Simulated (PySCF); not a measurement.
The aim was a calculation of H6AlAsO3 (SMILES [AsH3].[OH][Al]([OH])[OH]), singlet, at a GFN2-xTB geometry (such geometries of metal compounds can be far from the true shape) with WB97X/6-31G (PySCF).

PySCF was given this input:
```python
from pyscf import gto, scf, dft

mol = gto.M(
    atom='''
Al    0.13680415    0.56242114    1.02554493
O     1.79650056    0.54686282    0.99106345
H     2.68383388    0.63980720    1.29770580
O    -0.72942705   -0.48890971    1.97001999
H    -1.07849597   -0.92261577    2.73118549
O    -0.66037270    1.84074281    0.30285138
H    -1.03639951    2.70771406    0.31005814
As   -0.14382039   -0.66847180   -1.15070685
H     0.26313568   -2.01919139   -1.65680295
H     0.37439777   -0.02480576   -2.38818977
H    -1.49245937   -0.82238133   -1.76419312
''',
    basis='6-31g',
    verbose=4,
)

mf = dft.RKS(mol)
mf.xc = 'wb97x'
mf.omega = 0.5669
mf.kernel()
```

What the program printed (banner, timings and long lists left out):

```
PySCF version 2.14.0

[INPUT] verbose = 4
[INPUT] num. atoms = 11
[INPUT] num. electrons = 76
[INPUT] charge = 0
[INPUT] spin (= nelec alpha-beta = 2S) = 0
[INPUT] symmetry False subgroup None
[INPUT] Mole.unit = angstrom
[INPUT] Symbol           X                Y                Z      unit          X                Y                Z       unit  Magmom
[INPUT]  1 Al     0.136804150000   0.562421140000   1.025544930000 AA    0.258522376204   1.062821921266   1.937999046136 Bohr   0.0
[INPUT]  2 O      1.796500560000   0.546862820000   0.991063450000 AA    3.394894041028   1.033420957507   1.872838492567 Bohr   0.0
[INPUT]  3 H      2.683833880000   0.639807200000   1.297705800000 AA    5.071710997029   1.209060380525   2.452308552260 Bohr   0.0
[INPUT]  4 O     -0.729427050000  -0.488909710000   1.970019990000 AA   -1.378417352349  -0.923905451541   3.722798241018 Bohr   0.0
[INPUT]  5 H     -1.078495970000  -0.922615770000   2.731185490000 AA   -2.038062009747  -1.743491123505   5.161192571486 Bohr   0.0
[INPUT]  6 O     -0.660372700000   1.840742810000   0.302851380000 AA   -1.247923543140   3.478499776662   0.572306164647 Bohr   0.0
[INPUT]  7 H     -1.036399510000   2.707714060000   0.310058140000 AA   -1.958511229533   5.116837997034   0.585924967292 Bohr   0.0
[INPUT]  8 As    -0.143820390000  -0.668471800000  -1.150706850000 AA   -0.271781148228  -1.263228623995  -2.174520796161 Bohr   0.0
[INPUT]  9 H      0.263135680000  -2.019191390000  -1.656802950000 AA    0.497254368801  -3.815718720180  -3.130903817871 Bohr   0.0
[INPUT] 10 H      0.374397770000  -0.024805760000  -2.388189770000 AA    0.707509246948  -0.046876092712  -4.513024598788 Bohr   0.0
[INPUT] 11 H     -1.492459370000  -0.822381330000  -1.764193120000 AA   -2.820339461341  -1.554075483656  -3.333841827642 Bohr   0.0

nuclear repulsion = 455.279407065453
number of shells = 45
number of NR pGTOs = 226
number of NR cGTOs = 79
basis = 6-31g
ecp = {}

******** <class 'pyscf.dft.rks.RKS'> ********
method = RKS
initial guess = minao
damping factor = 0
level_shift factor = 0
DIIS = <class 'pyscf.scf.diis.CDIIS'>
diis_start_cycle = 1
diis_space = 8
diis_damp = 0
SCF conv_tol = 1e-09
SCF conv_tol_grad = None
SCF max_cycles = 50
direct_scf = True
direct_scf_tol = 1e-13
XC library pyscf.dft.libxc version 7.1.2
    S. Lehtola, C. Steigemann, M. J. T. Oliveira, and M. A. L. Marques,  SoftwareX 7, 1–5 (2018)
XC functionals = wb97x
    J.-D. Chai and M. Head-Gordon,  J. Chem. Phys. 128, 084106 (2008)
radial grids:
    Treutler-Ahlrichs [JCP 102, 346 (1995); DOI:10.1063/1.469408] (M4) radial grids

becke partition: Becke, JCP 88, 2547 (1988); DOI:10.1063/1.454033
pruning grids: <function nwchem_prune>
grids dens level: 3
symmetrized grids: False
atomic radii adjust function: <function treutler_atomic_radii_adjust>
small_rho_cutoff = 0
Set gradient conv threshold to 3.16228e-05
Initial guess from minao.
tot grids = 140704
init E= -2706.78756356092
  HOMO = -0.409366068981702  LUMO = -0.0364727051245364  gap/eV = 10.14695
cycle= 1 E= -2707.0377020019  delta_E= -0.25  |g|= 1.09  |ddm|= 2.97
  HOMO = -0.25354235203733  LUMO = 0.116432367233455  gap/eV = 10.06752
cycle= 2 E= -2707.12232966494  delta_E= -0.0846  |g|= 0.929  |ddm|= 1.45
  HOMO = -0.416115300531464  LUMO = 0.115147001836034  gap/eV = 14.45638
cycle= 3 E= -2707.2761544332  delta_E= -0.154  |g|= 0.0416  |ddm|= 0.622
  HOMO = -0.417490721547033  LUMO = 0.11672997434584  gap/eV = 14.53689
cycle= 4 E= -2707.2769969367  delta_E= -0.000843  |g|= 0.0087  |ddm|= 0.109
  HOMO = -0.416637174087199  LUMO = 0.117779869911228  gap/eV = 14.54223
cycle= 5 E= -2707.27702543602  delta_E= -2.85e-05  |g|= 0.00405  |ddm|= 0.0206
  HOMO = -0.416701592564286  LUMO = 0.11793151589566  gap/eV = 14.54811
cycle= 6 E= -2707.27702858076  delta_E= -3.14e-06  |g|= 0.000787  |ddm|= 0.00572
  HOMO = -0.416761663023305  LUMO = 0.117905331653318  gap/eV = 14.54903
cycle= 7 E= -2707.27702884546  delta_E= -2.65e-07  |g|= 0.000362  |ddm|= 0.00205
  HOMO = -0.416754652916081  LUMO = 0.117905269725794  gap/eV = 14.54884
cycle= 8 E= -2707.27702887435  delta_E= -2.89e-08  |g|= 6.73e-05  |ddm|= 0.00039
  HOMO = -0.416748023929871  LUMO = 0.117908384555651  gap/eV = 14.54874
cycle= 9 E= -2707.27702887724  delta_E= -2.89e-09  |g|= 1.29e-05  |ddm|= 0.000186
  HOMO = -0.416750515553314  LUMO = 0.11790730914006  gap/eV = 14.54878
cycle= 10 E= -2707.27702887739  delta_E= -1.53e-10  |g|= 3.08e-06  |ddm|= 4.54e-05
  HOMO = -0.416749509714707  LUMO = 0.117907500162298  gap/eV = 14.54876
Extra cycle  E= -2707.27702887741  delta_E= -1.82e-11  |g|= 1.49e-06  |ddm|= 8.99e-06
converged SCF energy = -2707.27702887741
```

### Question
Diagnose this run.

### Answer
Omega was given in inverse ångström, but PySCF reads inverse bohr. The run ends without an error, but with the wrong result: -2707.27703 Eh against -2707.21534 Eh for the correct input (-38.71 kcal/mol). Mend: drop the line or give bohr^-1.
```diff
 mf.xc = 'wb97x'
-mf.omega = 0.5669
 mf.kernel()
```
